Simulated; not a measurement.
Task: Charge is removed step by step from the 3s level of the iron ion Fe3+, starting from [Ar] 3d5. Method: scalar-relativistic Kohn-Sham, PBE, spin-unpolarised, spherical densities, finite nucleus; Fermi nuclear charge, rms radius 3.7377 fm; computed with a radial shooting solver on a logarithmic mesh with Libxc functionals. At the starting occupation the eigenvalue is -131.17 eV. Estimate the energy to remove one whole electron from this level, the eigenvalue at the end, and how far E(n) bends from a straight line.

Result: Delta-SCF 142.23 eV; final eigenvalue -153.62 eV; the deviation from the straight line is -2.808 eV at 0.5 electron removed, the largest on the grid computed. Slater's transition state (half an electron removed) gives 142.18 eV. Integrating minus the eigenvalue over the occupation (Janak's theorem) gives 142.25 eV. In this scalar-relativistic scheme the density is built from large components alone, so the theorem holds only approximately. The mean slope of the eigenvalue, de/dn, is 22.5 eV per electron.

Run times: 5 timed runs behind this took 0.1 s of wall time each, on one thread (processor not recorded).
